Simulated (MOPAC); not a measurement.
MOPAC input (PM6):

```
PM6 1SCF CHARGE=1 GEO-OK AUX(PRECISION=9) THREADS=1
H5FN

N     0.31261500 1    1.25451100 1   -0.39641500 1
H     0.18725900 1    0.25330700 1   -0.16296100 1
H    -0.50712000 1    1.58855500 1   -0.90975800 1
H     1.14800800 1    1.37990100 1   -0.97317100 1
F    -0.35123800 1   -1.28732500 1    0.42712000 1
H    -0.26783100 1   -2.21185700 1    0.50966500 1
H     0.41252300 1    1.79444500 1    0.46704500 1
```

Output:

```
 *******************************************************************************
 **                                                                           **
 **                              MOPAC v23.2.5                                **
 **                                                                           **
 *******************************************************************************
 ** MOPAC's Digital Object Identifier: https://doi.org/10.5281/zenodo.6511958 **
 **                                                                           **
 ** Please cite the open-source release paper for use of this MOPAC version:  **
 ** J. E. Moussa and J. J. P. Stewart (2026)                                  **
 ** MOPAC: An open-source semiempirical molecular orbital program             **
 ** J. Open Source Softw., 11(119), 8025, https://doi.org/10.21105/joss.08025 **
 *******************************************************************************

                              PM6 CALCULATION RESULTS

 *******************************************************************************
 *  PM6        - The PM6 Hamiltonian to be used
 *  GEO-OK     - OVERRIDE INTERATOMIC DISTANCE AND OTHER SAFETY CHECKS
 *
 *
 *
 *                 CHARGE ON SYSTEM = +1
 *
 *
 *
 *  1SCF       - DO 1 SCF AND THEN STOP
 *  AUX        - OUTPUT AUXILIARY INFORMATION
 *******************************************************************************
PM6 1SCF CHARGE=1 GEO-OK AUX(PRECISION=9) THREADS=1
 H5FN

   ATOM   CHEMICAL          X               Y               Z
  NUMBER   SYMBOL      (ANGSTROMS)     (ANGSTROMS)     (ANGSTROMS)

     1       N          0.31261500  *   1.25451100  *  -0.39641500  *
     2       H          0.18725900  *   0.25330700  *  -0.16296100  *
     3       H         -0.50712000  *   1.58855500  *  -0.90975800  *
     4       H          1.14800800  *   1.37990100  *  -0.97317100  *
     5       F         -0.35123800  *  -1.28732500  *   0.42712000  *
     6       H         -0.26783100  *  -2.21185700  *   0.50966500  *
     7       H          0.41252300  *   1.79444500  *   0.46704500  *

          CARTESIAN COORDINATES

    NO.       ATOM           X           Y           Z

     1         N          0.3126      1.2545     -0.3964
     2         H          0.1873      0.2533     -0.1630
     3         H         -0.5071      1.5886     -0.9098
     4         H          1.1480      1.3799     -0.9732
     5         F         -0.3512     -1.2873      0.4271
     6         H         -0.2678     -2.2119      0.5097
     7         H          0.4125      1.7944      0.4670

 General Reference for PM6:
 "Optimization of Parameters for Semiempirical Methods V: Modification of NDDO Approximations
 and Application to 70 Elements", J. J. P. Stewart, J. Mol. Mod., 13, 1173-1213 (2007)
 URL: https://link.springer.com/article/10.1007/s00894-007-0233-4

           Empirical Formula: H5 N F  =     7 atoms

      MOLECULAR POINT GROUP   :   Cs

      RHF CALCULATION, NO. OF DOUBLY OCCUPIED LEVELS = 8

 -------------------------------------------------------------------------------
 PM6 1SCF CHARGE=1 GEO-OK AUX(PRECISION=9) THREADS=1
 H5FN

     1SCF WAS SPECIFIED, SO BFGS WAS NOT USED
     SCF FIELD WAS ACHIEVED

                              PM6 CALCULATION
                                                       MOPAC v23.2.5 Linux

          FINAL HEAT OF FORMATION =         87.49606 KCAL/MOL =     366.08350 KJ/MOL

          COSMO AREA              =         77.21 SQUARE ANGSTROMS
          COSMO VOLUME            =         53.48 CUBIC ANGSTROMS

          IONIZATION POTENTIAL    =         20.637662 EV
          HOMO LUMO ENERGIES (EV) =        -20.638 -4.323
          NO. OF FILLED LEVELS    =          8
          MOLECULAR WEIGHT        =         38.0446         POINT GROUP:  Cs

          MOLECULAR DIMENSIONS (Angstroms)

            Atom       Atom       Distance
            H     6    H     4     4.13571
            H     7    H     3     1.66845
            H     4    H     7     1.38726

          SCF CALCULATIONS        =          1

   ATOM   CHEMICAL          X               Y               Z
  NUMBER   SYMBOL      (ANGSTROMS)     (ANGSTROMS)     (ANGSTROMS)

     1       N          0.31261500  *   1.25451100  *  -0.39641500  *
     2       H          0.18725900  *   0.25330700  *  -0.16296100  *
     3       H         -0.50712000  *   1.58855500  *  -0.90975800  *
     4       H          1.14800800  *   1.37990100  *  -0.97317100  *
     5       F         -0.35123800  *  -1.28732500  *   0.42712000  *
     6       H         -0.26783100  *  -2.21185700  *   0.50966500  *
     7       H          0.41252300  *   1.79444500  *   0.46704500  *

                             CARTESIAN COORDINATES

   1    N        0.312615000     1.254511000    -0.396415000
   2    H        0.187259000     0.253307000    -0.162961000
   3    H       -0.507120000     1.588555000    -0.909758000
   4    H        1.148008000     1.379901000    -0.973171000
   5    F       -0.351238000    -1.287325000     0.427120000
   6    H       -0.267831000    -2.211857000     0.509665000
   7    H        0.412523000     1.794445000     0.467045000

           Empirical Formula: H5 N F  =     7 atoms

      MOLECULAR POINT GROUP   :   Cs

                  EIGENVALUES
 -45.51761 -40.58543 -24.64672 -24.55947 -24.55436 -22.02244 -20.67045 -20.63766
  -4.32282  -1.47598  -1.42111  -1.41539   0.23947

              NET ATOMIC CHARGES AND DIPOLE CONTRIBUTIONS

  ATOM NO.   TYPE          CHARGE      No. of ELECS.   s-Pop       p-Pop
    1          N          -0.081492        5.0815     1.35746     3.72403
    2          H           0.283325        0.7167     0.71668
    3          H           0.263629        0.7364     0.73637
    4          H           0.262564        0.7374     0.73744
    5          F          -0.334674        7.3347     1.95701     5.37767
    6          H           0.343019        0.6570     0.65698
    7          H           0.263629        0.7364     0.73637
 DIPOLE           X         Y         Z       TOTAL
 POINT-CHG.     1.750     4.815    -1.889     5.460
 HYBRID         0.021    -0.146     0.008     0.147
 SUM            1.771     4.670    -1.881     5.337

          ATOMIC ORBITAL ELECTRON POPULATIONS

     Atom    s        px        py        pz
    1  N   1.35746   1.23399   1.25453   1.23551
    2  H   0.71668
    3  H   0.73637
    4  H   0.73744
    5  F   1.95701   1.99304   1.39075   1.99388
    6  H   0.65698
    7  H   0.73637

 **********************
 *                    *
 * JOB ENDED NORMALLY *
 *                    *
 **********************

 == MOPAC DONE ==
```

The dipole moment of an ion depends on the origin.

The geometry given is a B3LYP-D3(BJ)/def2-TZVP minimum.
